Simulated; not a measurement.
Consider the ligand exchange at a Ge–N bond: `[Cl][GeH2][NH][SiH](Cl)Cl` + CH₃NH₂ → `C[NH][GeH2][Cl]` + `N[SiH](Cl)Cl`.

Isolated molecules relaxed with PBE0-D4/def2-TZVP; ΔE leaves out vibrations. CCSD(T)/CBS is the MP2 limit (def2-TZVPP, def2-QZVPP) plus CCSD(T) − MP2 in def2-TZVPP, frozen cores. Functionals use def2-TZVPP. For Ge outer-core shells are correlated without core-valence functions, which leaves a few kJ/mol of doubt a bond. Scalar relativity is left out up to krypton. One conformer a species, not always the lowest.

```
             level  ΔE (kJ/mol)
           ωB97X-V          1.6
    MP2/def2-TZVPP          4.1
SCS-MP2/def2-TZVPP          3.9
      HF/CBS(def2)          1.5
```

What does CCSD(T)/CBS give? (Estimate.)

The program gave: +3.1 kJ/mol. The listed levels differ from it by -1.5, 1.0, 0.8, -1.6 kJ/mol.

Largest T1 diagnostic among the species: 0.010.

The D4 term adds +6.6 kJ/mol with B3LYP and +3.9 kJ/mol with PBE0; it sums over pairs of atoms, weighted by their polarisabilities, and B3LYP, whose exchange is more repulsive, gets the larger term.

B3LYP here is the variant with VWN-RPA as its local correlation; programs differ in this.

CCSD(T)/CBS has its own doubt, a few kJ/mol and more with outer-core shells, so smaller differences from it don't rank the levels.

Wall times of runs on species here (7 to 10 atoms): PBE0-D4/def2-TZVPP single point (4 runs), 1.1 to 2.8 s each on 2 to 4 threads, plus one NVIDIA H100 GPU for one of the runs; PBE0-D4/def2-TZVP vibrational analysis (3 runs), 25 s to 1.8 min each on 2 to 4 threads. They ran on AMD EPYC 7R13 or Intel Xeon at 2.8 GHz (where recorded). Some hosts and some GPUs were shared, so the times are rough. The program was a development build.
